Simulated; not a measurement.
O3+, configuration [He] 2s2 2p1.

Method: Dirac Kohn-Sham, PBEsol, spin-unpolarised, spherical densities, point nucleus; open shells are shared between the two j in proportion to 2j + 1; speed of light set to 274.072 atomic units (2 times the physical value, a model run); computed with a radial shooting solver on a logarithmic mesh with Libxc functionals.

Energy parts (eV):
total: -1929.314
kinetic: 1926.134
electron-nucleus: -4269.796
Hartree: 588.657
exchange-correlation: -174.309

Orbitals (lengths in bohr, moments of r in powers of bohr; <r^-3> diverges for s and p1/2; r(max) is where P^2 peaks):
orbital,occ.,eigenvalue (eV),<1/r>,r(max),<r^-3>
1s1/2,2,-584.4339,7.621,0.1295,-
2s1/2,2,-79.1763,1.485,0.8094,-
2p1/2,0.333333,-64.7677,1.401,0.7054,-
2p3/2,0.666667,-64.7521,1.400,0.7056,8.394

The highest occupied level is 2p3/2 at -64.752 eV. The density falls to 0.001 e/bohr^3 at r = 2.34 bohr.

Run on one thread of a shared host, so times are rough (AMD EPYC 7R43 64-Core Processor): 0.05 s of CPU time, 0.05 s wall, 13 iterations on 2476 mesh points.
